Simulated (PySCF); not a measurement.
Predicted microwave data (PBE0-D3(BJ)/def2-SVP geometry optimisation, gas phase (PySCF 2.14.0)) for one isomer of C5H3O3 (doublet):

```
Rotational constants : A = 5716, B = 1546, C = 1217 MHz
Dipole components    : |μa| = 3.70 D, |μb| = 0.26 D, |μc| = 0.00 D
Inertial defect      : -0.01 u·Å²
κ                    : -0.85
```

**Question.** Which structure is it? (One computed conformer of each.)
A. `[O]C(=O)c1ccco1` [radical]
B. `[O]C(=O)C1=COC=C1` [radical]
C. `[O:1]=[C:2]([OH:3])[c:4]1[cH:5][c:6][o:7][cH:8]1` (doublet state) with O1–C2–O3–H 0°, O1–C2–C4–C5 180°
D. `[O:1]=[C:2]([OH:3])[c:4]1[cH:5][cH:6][c:7][o:8]1` (doublet state) with O1–C2–O3–H 0°, O1–C2–C4–C5 179°

**Answer.** B. It is [O]C(=O)c1ccoc1, an asymmetric top, point group Cs. The candidates at the same level (rigid rotor, commonest isotopes):

| SMILES | A (MHz) | B (MHz) | C (MHz) | μa (D) | μb (D) | μc (D) | Δ (u·Å²) | point group | rotor |
| --- | --- | --- | --- | --- | --- | --- | --- | --- | --- |
| [O]C(=O)c1ccco1 | 5677 | 1628 | 1265 | 4.57 | 0.67 | 0.00 | 0.00 | Cs | asymmetric top |
| [O]C(=O)c1ccoc1 | 5716 | 1546 | 1217 | 3.70 | 0.26 | 0.00 | -0.01 | Cs | asymmetric top |
| O=C(O)c1c[c]oc1 | 5402 | 1612 | 1241 | 0.26 | 1.16 | 0.00 | 0.00 | Cs | asymmetric top |
| O=C(O)c1cc[c]o1 | 5419 | 1683 | 1284 | 0.84 | 2.77 | 0.00 | -0.01 | Cs | asymmetric top |

`O=C(O)c1cc[c]o1` has B 9 % too high; `[O]C(=O)c1ccco1` has B 5 % too high; `O=C(O)c1c[c]oc1` has A 5 % too low. In the right answer the mirror of this Cs structure is the ab plane, so μc vanishes by symmetry. No structure here is proved a minimum.

Cost: 4 timed runs behind this (PBE0-D3(BJ)/def2-SVP geometry optimisation; inputs of 11 atoms) needed 51 s to 10 min of wall time each, on one thread (processor not recorded).
